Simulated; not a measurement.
A set of 12 reactions (ligand exchange), with CCSD(T)/CBS values in kJ/mol:

```tsv
reaction	ΔE
`[SiH3][NH][SnH2][SiH3]` + `[OH][InH2]` → `[SiH3][O][InH2]` + `[SiH3][NH][SnH3]`	-74.6
`[SiH3]NCS` + `CO[AsH2]` → `CO[AsH][SiH3]` + `NCS`	33.0
`ClC[SiH2][TeH]` + H₂Se → `ClC[SiH2][SeH]` + H₂Te	0.1
`F[CH]1[SiH2][Al]1[SH]` + H–F → `F[CH]1[SiH2][Al]1[F]` + H₂S	-60.7
`[CH3][Zn][TeH]` + `C[Si](C)(C)O` → `[CH3][Zn][O][Si](C)(C)C` + H₂Te	55.1
`NC[SiH2]S` + CH₃NH₂ → `CN[SiH2]CN` + H₂S	10.9
`C[O][K]` + CH₃SH → `C[S][K]` + CH₃OH	-32.6
`NC[SiH2]S` + H₂Te → `S[SiH2][TeH]` + CH₃NH₂	-72.4
`[CH3][Hf]([OH])([F])[Br]` + `CNC` → `C[N](C)[Hf]([CH3])([OH])[F]` + HBr	98.6
`C[SiH2]OB(N)F` + HBr → `NB(F)Br` + `C[SiH2]O`	52.0
`[NH2][GaH][AlH2]` + `NC[SiH2]N` → `NC[SiH2][NH][AlH2]` + `[NH2][GaH2]`	-85.2
`N=[C]([AlH2])[SiH3]` + `SBS` → `[AlH2][S]BS` + `N=C[SiH3]`	-113.9
```

Calculated with an electronic-structure code (gas phase, PBE0-D4/def2-TZVP geometries, no zero-point term in ΔE). CCSD(T)/CBS adds triple-zeta CCSD(T) − MP2 to the extrapolated MP2 energy (def2 sets, frozen cores). This one scheme is used for every species. DFT in def2-TZVPP. B3LYP here is the variant with VWN-RPA as its local correlation; programs differ in this. Elements past krypton have def2 core potentials. For As, Br, Ga, Hf, In, K, Se, Sn, Te outer-core shells are correlated without core-valence functions, which leaves a few kJ/mol of doubt a bond. Scalar relativity is left out up to krypton. Each species was taken in one conformer, which may not be the lowest.

(1) Give the mean, mean absolute and largest difference (level minus CCSD(T)/CBS, kJ/mol) for: r2SCAN-D4, B3LYP-D4, ωB97X-V, ωB97M-V, B2PLYP, B3LYP, HF/def2-TZVPP, SCS-MP2/def2-TZVPP, CCSD/def2-TZVPP, CCSD(T)/def2-TZVPP, HF/def2-QZVPP, SCS-MP2/def2-QZVPP, HF/CBS(def2), MP2/CBS(def2). (An estimate is asked.)

The largest T1 diagnostic in the set is 0.017, for `[OH][InH2]` (customary mark 0.02).

CCSD(T)/CBS is a level of theory with its own doubt, and the functionals carry their triple-zeta basis error, so these figures describe this set and don't rank the functionals.

Results:

(1) The calculation gave: 
```csv
level,mean,mean absolute,largest
r2SCAN-D4,0.7,2.0,5.0
B3LYP-D4,0.3,3.0,-6.7
ωB97X-V,0.2,3.2,7.1
ωB97M-V,0.4,3.3,8.1
B2PLYP,-0.6,3.6,-9.1
B3LYP,0.9,4.3,-12.2
HF/def2-TZVPP,-0.7,13.0,-36.2
SCS-MP2/def2-TZVPP,-2.9,4.9,-14.8
CCSD/def2-TZVPP,-1.5,4.7,-10.0
CCSD(T)/def2-TZVPP,-1.5,4.1,-9.9
HF/def2-QZVPP,-1.2,13.3,-38.1
SCS-MP2/def2-QZVPP,-2.2,3.7,-12.2
HF/CBS(def2),-1.3,13.3,-38.3
MP2/CBS(def2),-1.0,3.8,-8.2
```

Wall-clock times of runs on species here (2 to 19 atoms): PBE0-D4/def2-TZVPP single point (42 runs), 0.15 to 9 s each on 2 to 4 threads, plus one NVIDIA H100 GPU for 4 of the runs; B97M-V/def2-TZVPP single point (32 runs), 0.45 to 19 s each on 2 to 4 threads, plus one NVIDIA H100 GPU for 3 of the runs; MP2/def2-QZVPP single point (30 runs), 4.9 to 44 s each on 2 to 4 threads, plus one NVIDIA H100 GPU for 5 of the runs; PBE0-D4/def2-TZVP vibrational analysis (30 runs), 1.2 s to 13 min each on 2 to 4 threads, plus one NVIDIA H100 GPU for 2 of the runs. They ran on various AMD EPYC, Arm Neoverse and Intel Xeon processors (where recorded). Some hosts and some GPUs were shared with other jobs. The program was a development build.
